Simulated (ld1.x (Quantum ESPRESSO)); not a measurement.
**Building the TM potential for Pr (Z = 59) (LDA (PZ), scalar-relativistic).**

praseodymium (Pr), norm-conserving Troullier–Martins (Kleinman–Bylander form), made with ld1.x (Quantum ESPRESSO) 7.5 (LDA (PZ), scalar-relativistic). Core [Kr] 4d10, reference 4f3 5s2 5p6 5d0 6s1.75 6p0.25. Waves: 5s (bound): rc 2.35 bohr; 5p (bound): rc 1.70 bohr; 5d (bound, empty): rc 2.25 bohr; 4f (bound): rc 1.10 bohr. Local part: all-electron potential smoothed inside 1.10 bohr (lloc = -1). Core correction: a·sin(br)/r model core, default radius (core density twice the valence density).

Occupied shells without a wave of their own: 6p, 6s. They enter only through the test configuration that unscreens the potential, and ld1.x also counts them in the model core charge.

(1) Does this generation succeed?

## Answers

(1) No. ld1.x (Quantum ESPRESSO) 7.5 stopped with "run_pseudo: Errors in PS-KS equation": the pseudo-atom solver did not find the valence states with the expected number of nodes, which is the usual sign of a ghost state. Before that it printed "Warning: n=2, l=0 expected 1 nodes, found 2".

Cost: the calculation behind this lasted 0.82 s of wall time on one thread (processor not recorded).
